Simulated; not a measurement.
Reaction (cleavage of the Si–Sb bond): `C[SiH2][SbH][SH]` + `BNC` → `BN(C)[SiH2]C` + `[SH][SbH2]`

Program: an electronic-structure code. Geometries: PBE0-D4/def2-TZVP. ΔE: electronic, gas phase. CBS: MP2 limit from def2 TZ/QZ plus the TZ coupled-cluster correction, frozen cores. DFT in def2-TZVPP. Elements past krypton have def2 core potentials. For Sb outer-core shells are correlated without core-valence functions, which leaves a few kJ/mol of doubt a bond. One conformer a species, not always the lowest.

Q: Is it downhill or uphill in electronic energy at CCSD(T)/CBS, and by how much? (Best estimate.)

A: The calculation gave: Downhill: ΔE = -0.03 eV.

Q: What do these levels give: B97M-V, PBE0-D4, ωB97X-V, ωB97M-V, revPBE, BLYP, r2SCAN0, MP2/def2-SVP, CCSD(T)/def2-SVP, SCS-MP2/def2-TZVPP, SCS-MP2/def2-QZVPP, CCSD/CBS(def2)? (Best estimate.)

A: the program gave: B97M-V -0.12, PBE0-D4 0.07, ωB97X-V -0.06, ωB97M-V -0.07, revPBE 0.13, BLYP 0.00, r2SCAN0 -0.02, MP2/def2-SVP -0.02, CCSD(T)/def2-SVP -0.01, SCS-MP2/def2-TZVPP -0.12, SCS-MP2/def2-QZVPP -0.09, CCSD/CBS(def2) -0.05 eV.

Largest T1 diagnostic among the species: 0.013.

In def2-TZVPP, CCSD(T) changes the Hartree–Fock value by +0.07 eV (the triples alone add +0.02 eV) and MP2 changes it by +0.09 eV. Leaving LDA and LC-ωPBE aside and taking each functional with its dispersion term where it has one, the values, not all of them listed here, spread over 0.23 eV, from B97M-V to PBE-D4. LDA lies −0.07 eV from PBE without D4.

Wall-clock times of runs on species here (5 to 15 atoms): LC-wPBE/def2-TZVPP single point (4 runs), 0.85 to 2.8 s each; CCSD(T)/def2-SVP single point (4 runs), 0.6 to 7.5 s each; MP2/def2-QZVPP single point (4 runs), 4.6 to 32 s each; PBE0-D4/def2-TZVP vibrational analysis (4 runs), 28 s to 3.4 min each. They ran on 2 to 4 threads of various Arm Neoverse and Intel Xeon processors. The hosts were shared with other jobs. The program was a development build.
